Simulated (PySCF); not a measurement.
Removing the step error of a finite difference

System: H2N, charge -1, singlet, geometry from GFN2-xTB (a state made from the parent by changing its charge), atoms displaced at random by about 0.08 Å a coordinate. Level: HF/cc-pVDZ, gradient run with PySCF. Sums are taken with unrounded values, so a last digit can differ.

Central differences of the energy along z of atom 1 gave a gradient component of -0.010718 Eh/bohr at step 0.05 and -0.010126 Eh/bohr at step 0.2 (atomic units).

### Question
Extrapolate to zero step.

### Answer
The leading error of a symmetric difference goes as h², so A(h) = A0 + c h². Then c = (-0.010126 - (-0.010718))/(0.2² - 0.05²) = 0.0158 (atomic units) and A0 = -0.010718 - c × 0.05² = -0.010757 Eh/bohr. The analytic value from the same program and level is -0.010758 Eh/bohr: the smaller step missed it by 0.000040, the extrapolation by 0.000001.
